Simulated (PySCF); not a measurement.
NICS in rings of unrelated molecules.

NICS is the negative of the GIAO shielding at a point without a nucleus: at the ring centre (0) and 1 Å above and below it (1); zz is the component along the ring normal. Level: GIAO PBE0/pcSseg-1 (PySCF, non-relativistic, gas phase) on the GFN2-xTB geometries, one conformer each. Atom numbers follow the mapped SMILES.

Question: Order these rings by mean NICS(1)zz, lowest (most negative) first (ppm).
A. ring C5–C6–C7 in `[F:1][C:2]([F:3])([F:4])[C@@H:5]1[CH2:6][C@H:7]1[S-:8]` (charge -1)
B. ring C3–C4–C7–Si8 in `[N:1]#[C:2][C:3]1=[C:4]([CH2:5][SiH3:6])[CH2:7][SiH2:8]1`
C. ring C3–C4–P5 in `[CH3:1][CH2:2][C@@H:3]1[CH2:4][P@H+:5]1[CH3:6]` (charge +1)
D. ring C4–C5–C6–C8–N9–N10 in `[CH3:1][C:2](=[O:3])[c:4]1[cH:5][c:6]([CH3:7])[cH:8][n:9][n:10]1`
E. ring C3–C4–P5–C6–C7–C8 in `[CH3:1][S:2][c:3]1[cH:4][p:5][cH:6][cH:7][c:8]1[CH3:9]`
F. ring C3–C4–C5–C6–C7–C11 in `[N:1]#[C:2][C@@H:3]1[CH2:4][CH2:5][CH2:6][C@@H:7]2[C@@H:8]([C:9]#[N:10])[C@:11]12[F:12]`
G. ring C3–C4–C5–C6–C8–P9 in `[CH3:1][S:2][c:3]1[cH:4][cH:5][c:6]([CH3:7])[cH:8][p:9]1`

Answer: D (-27.4), E (-24.8), G (-23.6), A (-21.9), C (-17.8), F (0.9), B (2.3).

```tsv
SMILES	ring	NICS(0)	NICS(1)	NICS(1)zz	HOMA	rms pucker (Å)	ring atoms with four or more neighbours
CC(=O)c1cc(C)cnn1	6-membered ring with 2 N; formal bonds all aromatic	-5.9	-11.6	-27.4	0.98	0.00	0
CSc1cpccc1C	6-membered ring with P; formal bonds all aromatic	-7.2	-10.2	-24.8	0.94	0.00	0
CSc1ccc(C)cp1	6-membered ring with P; formal bonds all aromatic	-6.9	-9.8	-23.6	0.91	0.00	0
FC(F)(F)[C@@H]1C[C@H]1[S-]	3-membered carbocycle; formal bonds all single	-43.6	-8.8	-21.9	–	0.00	3
CC[C@@H]1C[P@H+]1C	3-membered ring with P; formal bonds all single	-33.3	-8.4	-17.8	–	0.00	3
N#C[C@@H]1CCC[C@@H]2[C@@H](C#N)[C@]12F	6-membered carbocycle; formal bonds all single	-5.8	-4.2	0.9	–	0.22	6
N#CC1=C(C[SiH3])C[SiH2]1	4-membered ring with Si; formal bonds 1 double, 3 single	-1.4	-3.0	2.3	–	0.00	2
```

NICS(0) gives another order. The isotropic NICS(1) gives the same order. HOMA uses Krygowski's 1993 parameters; it is left out where a ring has a four-coordinate atom, a triple bond, no multiple bond or a kind of bond without parameters. NICS(1) and NICS(1)zz are means over the two faces.

Run times: 7 timed runs behind this (PBE0/pcSseg-1 NMR shielding; inputs of 12 to 21 atoms) took 32 s to 1.8 min of wall time each (median 38 s), on one thread of various Arm Neoverse and Intel Xeon processors (where recorded). Some hosts were shared with other jobs, which can slow a run.
